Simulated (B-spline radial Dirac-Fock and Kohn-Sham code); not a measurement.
## Magnetic form factor of the 4f shell of Lr⁴⁷⁺

System: lawrencium as Lr⁴⁷⁺ in the configuration 1s2 2s2 2p6 3s2 3p6 3d10 4s2 4p6 4d10 4f10.

Method: Dirac-Fock orbitals of the configuration average with a finite nucleus. Computed with a B-spline atomic structure program. ⟨j_K⟩ is the integral of the 4f radial density with the spherical Bessel function j_K(4πsr), s = sin θ/λ.

Hund's rules give S = 2, L = 6, J = 8 for 4f10, so g = 1.250, and the dipole approximation is F = ⟨j0⟩ + C₂⟨j2⟩ with C₂ = (2 − g)/g = 0.600.

```tsv
s (Å⁻¹)	⟨j0⟩	⟨j2⟩	⟨j4⟩	⟨j6⟩	F (dipole)
0	1.0000	0.0000	0.0000	0.0000	1.0000
0.05	0.9985	0.0006	0.0000	0.0000	0.9989
0.1	0.9940	0.0024	0.0000	0.0000	0.9954
0.15	0.9865	0.0054	0.0000	0.0000	0.9898
0.2	0.9762	0.0095	0.0000	0.0000	0.9819
0.25	0.9630	0.0147	0.0001	0.0000	0.9718
0.3	0.9472	0.0209	0.0002	0.0000	0.9597
0.35	0.9288	0.0280	0.0003	0.0000	0.9456
0.4	0.9080	0.0361	0.0005	0.0000	0.9296
0.45	0.8849	0.0449	0.0008	0.0000	0.9119
0.5	0.8598	0.0543	0.0013	0.0000	0.8924
0.6	0.8043	0.0748	0.0025	0.0001	0.8492
0.7	0.7430	0.0966	0.0044	0.0001	0.8010
0.8	0.6777	0.1189	0.0071	0.0003	0.7490
0.9	0.6101	0.1406	0.0107	0.0005	0.6945
1	0.5419	0.1611	0.0152	0.0009	0.6386
1.1	0.4746	0.1797	0.0206	0.0015	0.5825
1.2	0.4095	0.1958	0.0269	0.0023	0.5270
1.4	0.2898	0.2192	0.0416	0.0048	0.4213
1.6	0.1888	0.2299	0.0580	0.0087	0.3267
```

Radial moments of the shell: ⟨r²⟩ = 0.08169, ⟨r⁴⟩ = 0.01069, ⟨r⁶⟩ = 0.002059 in powers of bohr.
